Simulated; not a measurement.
The Ga1–F4 bond of FGaH2 (SMILES [F][GaH2]) is stretched (multiplicity 1, the rest rigid).
Geometry at rest (charge 0, multiplicity 1):
```
atom    x (Å)    y (Å)    z (Å)
----  -------  -------  -------
Ga    -0.1531  -0.2983   0.0991
H      0.6238  -1.0578   1.2132
H     -1.4763  -0.6025  -0.6615
F      0.6222   1.2119  -0.4027
```

Cores are frozen in the correlated methods. Filled d and f shells under p-block atoms count as core.

Run with an electronic-structure code (Gaussian orbitals).

FIC-MRCISD+Q on CASSCF(6,4)/cc-pVDZ, total energies (hartree):

```json
[
 {"R (Å)": "1.770", "CASSCF": "-2023.865409", "MRCISD": "-2024.108402", "weight c² of the reference": "0.93229"},
 {"R (Å)": "3.098", "CASSCF": "-2023.720050", "MRCISD": "-2023.947362", "weight c² of the reference": "0.93253"},
 {"R (Å)": "5.665", "CASSCF": "-2023.694311", "MRCISD": "-2023.911021", "weight c² of the reference": "0.93599"}
]
```

Task: Add the Davidson correction (E_MRCISD − E_CASSCF)(1 − c²)/c² and give the energies above the first point at the three levels.

Result: 
Corrections (hartree): -0.017648, -0.016446, -0.014820. Above the first point (kcal/mol):
- R = 3.098 Å: CASSCF 91.2, MRCISD 101.1, with the correction 101.8
- R = 5.665 Å: CASSCF 107.4, MRCISD 123.9, with the correction 125.6

Doubts at one or more of the structures used: active orbitals that take no part (FIC-MRCISD+Q on CASSCF(6,4)/cc-pVDZ).

The program is an electronic-structure code.
